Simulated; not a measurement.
Isolated molecules relaxed with PBE0-D4/def2-TZVP; ΔE leaves out vibrations. CBS: MP2 limit from def2 TZ/QZ plus the TZ coupled-cluster correction, frozen cores. Functionals use def2-TZVPP. B3LYP here is the variant with VWN-RPA as its local correlation; programs differ in this. For Ge outer-core shells are correlated without core-valence functions, which leaves a few kJ/mol of doubt a bond. Scalar relativity is left out up to krypton. Each species was taken in one conformer, which may not be the lowest.

`[SiH3][GeH3]` + `BOCCO` → `BO[SiH2][GeH3]` + `CCO`  (formal exchange of groups at the Si–H bond)

| level | ΔE (kcal/mol) | difference from CCSD(T)/CBS |
| --- | --- | --- |
| PBE-D4 | -34.4 | 3.5 |
| B3LYP-D4 | -37.1 | 0.8 |
| ωB97X-V | -36.1 | 1.8 |
| ωB97M-V | -37.1 | 0.8 |
| B2PLYP | -37.5 | 0.4 |
| PBE0 | -35.4 | 2.5 |
| B3LYP | -36.4 | 1.5 |
| HF/def2-TZVPP | -38.4 | -0.5 |
| MP2/def2-TZVPP | -39.1 | -1.2 |
| SCS-MP2/def2-TZVPP | -38.4 | -0.5 |
| CCSD/def2-TZVPP | -37.3 | 0.6 |
| MP2/def2-QZVPP | -39.8 | -1.9 |
| SCS-MP2/def2-QZVPP | -39.0 | -1.1 |
| HF/CBS(def2) | -38.7 | -0.8 |
| MP2/CBS(def2) | -40.1 | -2.2 |
| CCSD/CBS(def2) | -38.3 | -0.4 |
| CCSD(T)/CBS | -37.9 | 0 |

Largest T1 diagnostic among the species: 0.013.

From PBE to PBE0 (25 % exact exchange), in def2-TZVPP and without D4, ΔE moves by −1.3 kcal/mol.

CCSD(T)/CBS has its own doubt, a few kJ/mol and more with outer-core shells, so smaller differences from it don't rank the levels.

Wall-clock times of runs on species here (8 to 12 atoms): PBE-D4/def2-TZVPP single point (4 runs), 0.8 to 2.8 s each on 2 to 4 threads; B97M-V/def2-TZVPP single point (2 runs), 2.5 to 5.5 s each on 2 threads; MP2/def2-QZVPP single point (4 runs), 5.5 to 37 s each on 2 to 4 threads; CCSD(T)/def2-TZVPP single point (4 runs), 10 s to 3.2 min each on 2 to 4 threads. The processor was Arm Neoverse V1 (where recorded). Some hosts were shared, so the times are rough. The program was a development build.
